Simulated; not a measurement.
Reaction (ligand exchange at the Si–C bond): `C[SiH](Cl)C#CO` + HBr → `C[SiH](Cl)Br` + `C#CO`

Calculated with an electronic-structure code (gas phase, PBE0-D4/def2-TZVP geometries, no zero-point term in ΔE). CCSD(T)/CBS is the MP2 limit (def2-TZVPP, def2-QZVPP) plus CCSD(T) − MP2 in def2-TZVPP, frozen cores. This one scheme is used for every species. For Br outer-core shells are correlated without core-valence functions, which leaves a few kJ/mol of doubt a bond. Scalar relativity is left out up to krypton. One conformer a species, not always the lowest.

| species | CCSD(T)/CBS(def2) energy (Eh) |
| --- | --- |
| `C[SiH](Cl)C#CO` | -941.19752 |
| HBr | -2573.91920 |
| `C[SiH](Cl)Br` | -3362.75163 |
| `C#CO` | -152.38380 |

**Question.** Work out ΔE.

**Answer.** ΔE = (-3362.75163) + (-152.38380) − (-941.19752) − (-2573.91920) = -0.01871 Eh = -11.7 kcal/mol.

Largest T1 diagnostic among the species: 0.013.

In def2-TZVPP, CCSD(T) changes the Hartree–Fock value by +1.9 kcal/mol (the triples alone add +0.4 kcal/mol) and MP2 changes it by +1.3 kcal/mol.

Wall times of runs on species here (2 to 11 atoms): PBE0-D4/def2-TZVPP single point (4 runs), 0.45 to 3.8 s each; CCSD(T)/def2-TZVPP single point (4 runs), 0.89 s to 4.3 min each. They ran on 2 to 4 threads of various AMD EPYC, Arm Neoverse and Intel Xeon processors. The hosts were shared with other jobs. The program was a development build.
